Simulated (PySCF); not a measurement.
Work out the structure from these simulated measurements.

Elements present: C, H, O and Si. Monoisotopic mass: 166.0122 u.

| Item | Value |
| --- | --- |
| 13C NMR | chemical shifts (computed TMS as zero) by class: 66.7 (1 C), 21.1 (1 C) ppm [GIAO PBE0/pcSseg-1] |
| Rotational structure | rotational constants A, B, C: 1.306, 0.739, 0.571 GHz [GFN2-xTB] |
| Dipole | 0.90 D [PBE0/pcSseg-1] |
| NMR, other nuclei | isotropic shieldings of nuclei other than C and H, by class: 311 (1 O), 387 (1 Si), 418 (1 Si), 423 (1 Si), 474 (1 Si) ppm [GIAO PBE0/pcSseg-1] |
| 1H NMR | chemical shifts (computed TMS as zero) by class: 4.90 (3 H), 4.26 (1 H), 3.93 (3 H), 3.88 (1 H), 3.69 (1 H), 3.52 (3 H), 1.28 (1 H), 0.91 (1 H) ppm [GIAO PBE0/pcSseg-1] |

The electronic properties come from PySCF, for the isolated species, density fitting. Levels stand in brackets. One conformer (not necessarily the lowest) at the GFN2-xTB geometry, without solvent, vibrations or thermal averaging. GFN2-xTB frequencies show an imaginary mode (33i cm⁻¹), so this geometry is no minimum at that level. Each NMR value is the plain mean over a class of atoms that symmetry, rotation or inversion makes alike.

**Question.** Which formula fits the mass and the elements?

**Answer.** C2H14OSi4 (calculated 166.0122). No other formula that holds each of these elements comes within 0.0003 u with a fitting electron parity and a possible valence count.

**Question.** What is the compound? Reason from the data.

**Answer.** Numbering: `[SiH3:1][CH2:2][C@H:3]([O:4][SiH3:5])[SiH2:6][SiH3:7]`. Its formula, C2H14OSi4, gives 0 degrees of unsaturation, so no ring and no π bond. 2 carbons fall into 2 classes; from least to most shielded: sp3 carbon bound to oxygen [C3] (66.7 ppm), sp3 carbon bound to silicon [C2] (21.1 ppm). Hydrogen classes from least to most shielded: 3 H on an oxygen-bound silicon, Si5 (4.90 ppm), 1 H on an SiH2 silicon, Si6 (4.26 ppm), 3 H on an SiH3 silicon, Si1 (3.93 ppm), 1 H on an SiH2 silicon, Si6 (3.88 ppm), 1 H on an sp3 carbon bound to oxygen, C3 (3.69 ppm), 3 H on an SiH3 silicon, Si7 (3.52 ppm), 1 H on an sp3 carbon bound to silicon, C2 (1.28 ppm), 1 H on an sp3 carbon bound to silicon, C2 (0.91 ppm). The other shieldings belong to: 311 ppm, silyl ether oxygen [O4]; 387 ppm, oxygen-bound silicon [Si5]; 418 ppm, SiH2 silicon [Si6]; 423 ppm, SiH3 silicon [Si1]; 474 ppm, SiH3 silicon [Si7]. The optimised geometry has point group C1 and is an asymmetric top. Structure: `[SiH3]C[C@H](O[SiH3])[SiH2][SiH3]`. Computed isomers that give other values at the same levels: `COC[Si@@H]([SiH3])[SiH2][SiH3]` (13C chemical shifts (computed TMS as zero) by class: 64.3 (1 C), 62.9 (1 C) ppm); `CCO[Si@@H]([SiH3])[SiH2][SiH3]` (1H chemical shifts (computed TMS as zero) by class: 5.89 (1 H), 3.65 (1 H), 3.58 (3 H), 3.55 (1 H), 3.54 (3 H), 3.39 (1 H), 3.35 (1 H), 1.30 (3 H) ppm); `CO[SiH2][C@H]([SiH3])[SiH2][SiH3]` (13C chemical shifts (computed TMS as zero) by class: 52.6 (1 C), -12.1 (1 C) ppm). The assignments are read from this structure; whether some other isomer fits the data as well wasn't checked. The mirror image fits equally.

Conformer computed: `[SiH3:1][CH2:2][C@H:3]([O:4][SiH3:5])[SiH2:6][SiH3:7]`: Si1–C2–C3–O4 -59°, C2–C3–O4–Si5 130°, C2–C3–Si6–Si7 69°.

Timing: 4 timed runs behind this (PBE0/pcSseg-1 NMR shielding; inputs of 21 atoms) took 39 s to 1.7 min of wall time each, on one thread of Arm Neoverse N1 or Arm Neoverse V1 (where recorded). Some hosts were shared with other jobs.
